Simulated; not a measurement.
Results of a calculation; reference values are marked as such.
Task: Orbital eigenvalues (eV) of the americium ion Am3+, [Rn] 5f6, of relativity; Dirac values are averaged over j with weights 2j + 1. Spin-unpolarised spherical Kohn-Sham, PBE, point nucleus unless stated (finite: rms radius 5.9048 fm), a radial shooting solver on a logarithmic mesh with Libxc functionals. A level marked "c x" has the speed of light scaled by that factor and shares open shells by 2j + 1; other Dirac levels either fill j = l - 1/2 first or share by 2j + 1.

| shell | non-rel. |
|---|---|
| 3p | -4507.8 |
| 3d | -3965.8 |
| 4s | -1248.4 |
| 4p | -1112.9 |
| 4d | -859.97 |
| 4f | -508.32 |
| 5s | -291.88 |
| 5p | -238.34 |
| 5d | -144.19 |
| 6s | -61.185 |
| 6p | -45.999 |
| 5f | -36.341 |

Give the values at the level "Dirac, low j first".

Result: 
shell  Dirac, low j first  change of magnitude (%)
3p                -4994.8                   +10.80
3d                -3936.3                    -0.75
4s                -1594.5                   +27.73
4p                -1238.8                   +11.31
4d                -847.47                    -1.45
4f                -465.86                    -8.35
5s                -378.98                   +29.84
5p                -265.69                   +11.47
5d                -138.05                    -4.25
6s                -77.086                   +25.99
6p                -49.489                    +7.59
5f                -28.936                   -20.38

Time and hardware: of two timed runs behind this, the shorter took 0.14 s of wall time and the longer 0.22 s, on one thread (processor not recorded).
